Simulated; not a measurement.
Values are calculated unless marked as measured or tabulated.
All-electron atom: At VIII in [Xe] 4f14 5d10.

Level of theory: non-relativistic Kohn-Sham, LB94 model potential, spin-polarised, spherical densities, point nucleus; relativity is left out, which matters for an element this heavy (a radial shooting solver on a logarithmic mesh with Libxc functionals).

Energy parts (eV):
| part | energy |
|---|---|
| kinetic | 579494.96 |
| electron-nucleus | -1370136.54 |
| Hartree | 222516.93 |
(The LB94 potential has no energy functional, so no total or exchange-correlation energy is given.)

Orbitals (lengths in bohr, moments of r in powers of bohr; <r^-3> diverges for s and p1/2):
orbital,occ.,eigenvalue (eV),<r^-3>,<1/r>
1s,2,-85463.64,-,84.48
2s,2,-14624.41,-,19.96
2p,6,-14115.48,22050,20.02
3s,2,-3627.113,-,7.795
3p,6,-3380.714,4894,7.761
3d,10,-2918.935,882.3,7.705
4s,2,-912.6915,-,3.450
4p,6,-802.5215,1194,3.372
4d,10,-598.0946,194.8,3.212
4f,14,-318.7988,46.98,2.940
5s,2,-240.3670,-,1.534
5p,6,-201.2748,250.7,1.434
5d,10,-135.6382,30.92,1.208

The highest occupied level is 5d at -135.64 eV. The density falls to 0.001 e/bohr^3 at r = 2.57 bohr.

The calculation behind this took 1.8 s of wall time on one thread (processor not recorded).
